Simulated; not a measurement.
## Match the barriers

Saddle point of CH6S2Si, closed shell (CH₆S₂Si ([CH3][SiH]([SH])[SH]) → CH₄SSi ([CH3][SiH][S]) + H₂S (still joined by a long Si–S bond); bonds formed: S2–H4; bonds broken: S3–H4; bonds weakened to dative contacts: Si1–S2), PBE0-D4/def2-TZVP structure:

| atom | x (Å) | y (Å) | z (Å) |
| --- | --- | --- | --- |
| Si1 | -0.6313 | 0.1952 | 0.0153 |
| S2 | 1.2223 | 0.9381 | -1.3019 |
| S3 | -1.6434 | -0.5470 | -1.5580 |
| H4 | 0.2146 | 0.1632 | -2.0141 |
| H5 | -1.0285 | 1.4755 | 0.6656 |
| C6 | 0.2039 | -0.9008 | 1.2633 |
| H7 | 0.6008 | 2.0811 | -1.6385 |
| H8 | 0.7382 | -1.7155 | 0.7710 |
| H9 | -0.5685 | -1.3483 | 1.8965 |
| H10 | 0.8920 | -0.3415 | 1.9010 |

Basis: def2-TZVPP, with def2-QZVPP for the basis limit; cores frozen in the correlated methods. Extrapolation: Hartree–Fock as exp(−7.88 √X), correlation as X^−2.97. Four methods, as single points on the PBE0-D4 structures, gave these electronic barriers from the start structure: 1.368, 1.494, 1.605, 2.095 eV.

(1) The methods were, in alphabetical order, HF, MP2, PBE-D4, r2SCAN-D4. Which gave which? (Judge from chemistry; the calculation decides.)

T1 diagnostic: at most 0.013.

Answers

(1) Computed: PBE-D4 1.368; r2SCAN-D4 1.494; MP2 1.605; HF 2.095 eV. For comparison, CCSD(T) at an estimated basis limit (MP2 extrapolated from triple and quadruple zeta, plus CCSD(T) − MP2 in triple zeta) gives 1.644 eV.

Labels in which every atom is bracketed show which atoms are joined, not bond orders.

For scale, one of the runs: CCSD(T)/def2-TZVPP, 241 basis functions (an equivalent command: `dft run in.yaml --threads 4`). Hardware: 4 CPU threads, shared host. Wall time 89 s; peak host memory 4.2 GiB.
